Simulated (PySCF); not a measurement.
**Rn⁺: ionisation energy**

Rn⁺ [Xe] 4f14 5d10 6s2 6p5 (2P) → Rn²⁺ [Xe] 4f14 5d10 6s2 6p4 (3P), as a difference of total energies. Calculation: PySCF 2.14, in cc-pVDZ-PP with ECP60MDF (4s3p2d, 23 functions); a scalar-relativistic core potential. Correlated levels: valence: 5s2 5p6 5d10 frozen. The calculations carry no spin-orbit coupling.

```json
{"method": "UHF", "ionisation energy (eV)": "18.917"}
{"method": "B3LYP", "ionisation energy (eV)": "20.041"}
{"method": "PBE0", "ionisation energy (eV)": "19.922"}
{"method": "MP2 (valence)", "ionisation energy (eV)": "19.377"}
{"method": "SCS-MP2 (valence)", "ionisation energy (eV)": "19.357"}
{"method": "CCSD (valence)", "ionisation energy (eV)": "19.378"}
{"method": "CCSD(T) (valence)", "ionisation energy (eV)": "19.381"}
```

Problem. How much does correlation contribute at CCSD(T) (valence)?

Solution. 19.381 − (18.917) = 0.464 eV, measured against UHF.

Spin-orbit coupling is strong in these open shells (close to jj coupling). The scalar numbers leave it out and a first-order estimate fails, so it can dominate the gap to the real levels.

Errors of the correlated levels include the incompleteness of this basis and the frozen core.

For comparison: 18.99 ± 0.06 eV (theoretical estimate listed by NIST; NIST Atomic Spectra Database, ionization energies).
